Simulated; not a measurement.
## Vertical ionisation from total energies

System: the amido-bridged dimer Al$_{2}$(μ-NH$_{2}$)$_{2}$F$_{4}$ (H$_{4}$Al$_{2}$F$_{4}$N$_{2}$), singlet, geometry from GFN2-xTB (such geometries of metal compounds can be far from the true shape). Level: HF/STO-3G run with an electronic-structure code. Sums are taken with unrounded values, so a last digit can differ.

Total energies at one geometry, open shells unrestricted:

| state | E (Eh) |
|---|---|
| charge +0, multiplicity 1 | -980.38879 |
| charge +1, multiplicity 2 | -980.12661 |
| charge +0, multiplicity 3 | -979.93629 |

**Question.** Work out the vertical ionisation energy, the singlet-triplet gap.

**Answer.** IP = E(+1) - E(0) = 0.26218 Eh × 27.2114 eV/Eh = 7.13 eV. The triplet lies 0.45250 Eh = 12.31 eV above the singlet. All are values of this method in this basis, for the states on which the SCF converged; none is measured.
